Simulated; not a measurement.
Species: Xe IV. Configuration: [Kr] 4d10 5s2 5p3.

All-electron calculation, scalar-relativistic Kohn-Sham, PBE, spin-polarised, spherical densities, finite nucleus; open shells are filled with parallel spins first (spin-orbit coupling, left out, can overturn this in heavy ions); Fermi nuclear charge, rms radius 4.7859 fm. Program: a radial shooting solver on a logarithmic mesh with Libxc functionals.

Energy parts (eV):
| part | energy |
|---|---|
| total | -202580.343 |
| kinetic | 213025.037 |
| electron-nucleus | -488613.896 |
| Hartree | 78058.603 |
| exchange-correlation | -5050.087 |

Orbitals (lengths in bohr, moments of r in powers of bohr):
orbital,occ.,eigenvalue (eV),<r^2>,<r^4>
1s up,1,-34404.74,0.0009638,2.434e-06
1s down,1,-34404.60,0.0009638,2.434e-06
2s up,1,-5383.198,0.01549,0.0004121
2s down,1,-5383.132,0.01549,0.0004121
2p up,3,-4834.015,0.01228,0.0002986
2p down,3,-4833.895,0.01228,0.0002986
3s up,1,-1128.026,0.1073,0.01748
3s down,1,-1127.903,0.1073,0.01747
3p up,3,-950.6297,0.1074,0.01833
3p down,3,-950.4888,0.1074,0.01832
3d up,5,-687.5230,0.09327,0.01583
3d down,5,-687.3881,0.09325,0.01582
4s up,1,-231.1151,0.5795,0.4927
4s down,1,-230.8175,0.5791,0.4911
4p up,3,-174.9079,0.6653,0.6707
4p down,3,-174.5942,0.6635,0.6649
4d up,5,-92.9533,0.8924,1.339
4d down,5,-92.4726,0.8805,1.291
4f up,0,-16.1301,5.029,57.59
4f down,0,-14.2179,5.080,63.89
5s up,1,-51.3365,3.421,16.89
5s down,1,-48.5832,3.402,16.91
5p up,3,-38.0774,4.493,29.65
5p down,0,-35.2078,4.573,31.19
5d up,0,-21.0786,8.295,104.5
5d down,0,-18.7403,9.005,125.0
6s up,0,-18.6629,15.53,332.5

The highest occupied level is 5p up at -38.077 eV. The density falls to 0.001 e/bohr^3 at r = 3.63 bohr. Spin moment in Bohr magnetons: 3. The spin density at the nucleus is -3.438 e/bohr^3 (1s -0.670, 2s 0.184, 3s 0.132, 4s 0.390, 5s -3.474). The electron density at the nucleus is 2.807e+05 e/bohr^3 (large components only). For comparison, the ionisation energy in NIST's Atomic Spectra Database is 42.2 eV (measured). In exact Kohn-Sham theory the highest level is minus the ionisation energy, but local and semilocal functionals leave it too shallow, through self-interaction and a potential that decays too fast; potentials with the right tail come closer. Summed over all electrons, <r^2> = 36.21 bohr^2, which gives a Langevin (diamagnetic) susceptibility term of -28.7 x 10^-6 cm^3/mol.

The calculation behind this took 0.22 s of wall time on one thread of Arm Neoverse V2. The host was shared, so the time is rough.
